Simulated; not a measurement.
Reactions of CH₆AlFSn (`[CH3][SnH2][AlH][F]`).

Program: an electronic-structure code. Geometries: PBE0-D4/def2-TZVP. ΔE: electronic, gas phase. CBS: MP2 limit from def2 TZ/QZ plus the TZ coupled-cluster correction, frozen cores. This one scheme is used for every species, atoms too. For atomizations the MP2-based limit and the directly extrapolated one differ by several kJ/mol either way, and by 10 to 25 for some Ge, Se and Sn compounds, so smaller differences from it don't rank the levels. Functionals use def2-TZVPP. Open shells (•) are unrestricted, without spin–orbit coupling. Spin–orbit coupling would lower the free atoms: a little for Al, C, F; strongly for Sn. Elements past krypton have def2 core potentials. For Sn outer-core shells are correlated without core-valence functions, so the limit isn't a true one: a few kJ/mol of doubt a bond, and 10 to 20 or more in all where bonds break to atoms. Each species was taken in one conformer, which may not be the lowest.

```tsv
reaction	PBE-D4 (eV)	HF/CBS(def2) (eV)	ωB97M-V (eV)	B97M-V (eV)
`[CH3][SnH2][AlH][F]` + `N=C=O` → `O=C=[N][AlH][F]` + `[CH3][SnH3]`	-0.93	-1.39	-1.16	-1.25
`[CH3][SnH2][AlH][F]` + HCl → `[CH3][SnH2][Cl]` + `[F][AlH2]`	-0.50	-0.87	-0.66	-0.80
`[CH3][SnH2][AlH][F]` → Al• + C• + F• + 6 H• + Sn•	32.17	24.16	32.19	32.62
`[CH3][SnH2][AlH][F]` + PH₃ → `[F][AlH][PH2]` + `[CH3][SnH3]`	-0.09	-0.08	-0.11	-0.24
```

**Question.** Give the CCSD(T)/CBS values in the same order. (An estimate is asked.)

**Answer.** Computed: -1.09, -0.61, 32.51, -0.07 eV.

Largest T1 diagnostic: 0.018, for Al•.

Wall times of runs on species here (2 to 10 atoms): PBE0-D4/def2-TZVPP single point (9 runs), 0.2 to 2.9 s each; PBE0-D4/def2-TZVP vibrational analysis (9 runs), 1.5 to 82 s each. They ran on 2 to 4 threads of various AMD EPYC, Arm Neoverse and Intel Xeon processors (where recorded). Some hosts were shared, and the program was a development build.
